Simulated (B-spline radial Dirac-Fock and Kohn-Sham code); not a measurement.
**Magnetic form factor of the 3d shell of Mt⁸²⁺**

System: Mt⁸²⁺, configuration [Ar] 3d9 (predicted ground configuration).

Input file task.json (cfg lists n, l and occupation; rrms is the nuclear radius in fm):

```json
{"items": [{
  "Z": 109,
  "q": 82,
  "cfg": [[1, 0, 2], [2, 0, 2], [2, 1, 6], [3, 0, 2], [3, 1, 6], [3, 2, 9]],
  "A": 277,
  "rrms": 6.0196,
  "do": ["scatter"],
  "s": [0.0, 0.08, 0.1, 0.12, 0.15, 0.19, 0.23, 0.29, 0.35, 0.44, 0.54, 0.67, 0.83, 1.02, 1.26, 1.56, 1.92, 2.38, 2.94, 3.63, 4.49, 5.54, 6.85],
  "pz": [0, 0.1, 0.2, 0.3, 0.4, 0.5, 0.6, 0.8, 1.0, 1.2, 1.4, 1.6, 1.8, 2.0, 2.5, 3.0, 4.0, 5.0, 7.0, 10.0, 15.0, 20.0, 30.0, 40.0, 60.0, 100.0],
  "hv_scatter": [2000, 5000, 8047.8, 17479.3, 30000, 50000, 200000, 500000]
}]}
```

Command: `python xray_run.py task.json out`

Method: Dirac-Fock densities. Computed with a radial finite-basis atomic code. ⟨j_K⟩ is the integral of the 3d radial density with the spherical Bessel function j_K(4πsr), s = sin θ/λ.

```csv
s (Å⁻¹),⟨j0⟩,⟨j2⟩,⟨j4⟩
0,1.0000,0.0000,0.0000
0.08,0.9994,0.0003,0.0000
0.1,0.9990,0.0004,0.0000
0.12,0.9986,0.0006,0.0000
0.15,0.9978,0.0009,0.0000
0.19,0.9964,0.0014,0.0000
0.23,0.9948,0.0021,0.0000
0.29,0.9917,0.0033,0.0000
0.35,0.9880,0.0048,0.0000
0.44,0.9810,0.0076,0.0000
0.54,0.9716,0.0113,0.0001
0.67,0.9566,0.0172,0.0001
0.83,0.9342,0.0259,0.0003
1.02,0.9023,0.0382,0.0006
1.26,0.8548,0.0561,0.0014
1.56,0.7863,0.0811,0.0032
```

Radial moments of the shell: ⟨r²⟩ = 0.01342, ⟨r⁴⟩ = 0.0003039, ⟨r⁶⟩ = 1.042e-05 in powers of bohr.
